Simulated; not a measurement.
A set of 12 reactions (ligand exchange), with CCSD(T)/CBS values in kJ/mol:

| reaction | ΔE |
| --- | --- |
| `OC[SiH2]Br` + H₂S → `OC[SiH2]S` + HBr | 38.9 |
| `[OH][Al]([SH])[O][SiH3]` + HCl → `[OH][Al]([Cl])[O][SiH3]` + H₂S | -47.8 |
| `COB(C)N` + HCl → `CB(N)Cl` + CH₃OH | 22.3 |
| `BCB(O)F` + `[SiH3]S` → `OB(F)S[SiH3]` + `BC` | -43.6 |
| `NCBBr` + H₂Te → `NCB[TeH]` + HBr | 20.1 |
| `[CH3][SbH][CH2]O` + NH₃ → `[NH2][SbH][CH2]O` + CH₄ | -8.7 |
| `[SiH3][As]1C[SiH2]1` + `CB1CN1` → `CB1CN1[SiH3]` + `C1[SiH2][AsH]1` | -31.6 |
| `O=C(O)O[SiH2][SiH3]` + `CCO` → `CCO[SiH3]` + `O=C(O)O[SiH3]` | -88.8 |
| `BNBNC` + HCl → `CNBCl` + `BN` | -29.2 |
| `C[CH]([AlH2])[SiH2]Cl` + `N[SiH2]N` → `N[SiH2]N[SiH2]Cl` + `C[CH2][AlH2]` | -37.2 |
| `BNBN[SiH3]` + H₂S → `[SiH3]NBS` + `BN` | 0.2 |
| `CB(S)S` + H–F → `FB(S)S` + CH₄ | -110.7 |

Program: an electronic-structure code. Geometries: PBE0-D4/def2-TZVP. ΔE: electronic, gas phase. CCSD(T)/CBS adds triple-zeta CCSD(T) − MP2 to the extrapolated MP2 energy (def2 sets, frozen cores). This one scheme is used for every species. Functionals use def2-TZVPP. B3LYP here is the variant with VWN-RPA as its local correlation; programs differ in this. def2 core potentials past Kr. For As, Br, Sb, Te outer-core shells are correlated without core-valence functions, which leaves a few kJ/mol of doubt a bond. Scalar relativity is left out up to krypton. Each species was taken in one conformer, which may not be the lowest. Close contacts that the SMILES don't draw, and that count in the energies: Cl···Al 2.56 Å in `C[CH]([AlH2])[SiH2]Cl`.

Task: Give the mean, mean absolute and largest difference (level minus CCSD(T)/CBS, kJ/mol) for: r2SCAN-D4, PBE0-D4, ωB97M-V, B2PLYP, PBE, r2SCAN, PBE0, B3LYP, MP2/def2-TZVPP, SCS-MP2/def2-TZVPP, CCSD/def2-TZVPP, MP2/def2-QZVPP, HF/CBS(def2), MP2/CBS(def2). (Best estimate.)

Result: the program gave:
```csv
level,mean,mean absolute,largest
r2SCAN-D4,-1.3,4.0,-13.4
PBE0-D4,1.8,5.1,18.1
ωB97M-V,-0.8,2.8,-10.5
B2PLYP,-4.3,5.1,-14.8
PBE,0.6,7.4,22.9
r2SCAN,-1.7,4.3,-14.7
PBE0,0.3,5.5,16.1
B3LYP,-5.0,6.2,-20.6
MP2/def2-TZVPP,-2.0,2.3,-9.9
SCS-MP2/def2-TZVPP,-3.8,4.1,-14.3
CCSD/def2-TZVPP,-1.5,3.2,-7.4
MP2/def2-QZVPP,-1.6,2.4,-10.1
HF/CBS(def2),-9.9,13.6,-30.5
MP2/CBS(def2),-1.3,3.0,-9.0
```

The largest T1 diagnostic in the set is 0.015, for `O=C(O)O[SiH2][SiH3]` (customary mark 0.02).

CCSD(T)/CBS is a level of theory with its own doubt, and the functionals carry their triple-zeta basis error, so these figures describe this set and don't rank the functionals.

Wall-clock times of runs on species here (2 to 13 atoms): PBE0-D4/def2-TZVPP single point (41 runs), 0.15 to 12 s each on 2 to 4 threads, plus one NVIDIA H100 GPU for one of the runs; CCSD(T)/def2-QZVPP single point (13 runs), 0.75 to 87 s each on 2 threads, plus one NVIDIA H100 GPU for 4 of the runs; MP2/def2-QZVPP single point (28 runs), 3.3 to 36 s each on 2 to 4 threads, plus one NVIDIA H100 GPU for 2 of the runs; PBE0-D4/def2-TZVP vibrational analysis (29 runs), 1.2 s to 2.9 min each on 2 to 4 threads. They ran on various AMD EPYC, Arm Neoverse and Intel Xeon processors (where recorded). Some hosts and some GPUs were shared, so the times are rough. The program was a development build.
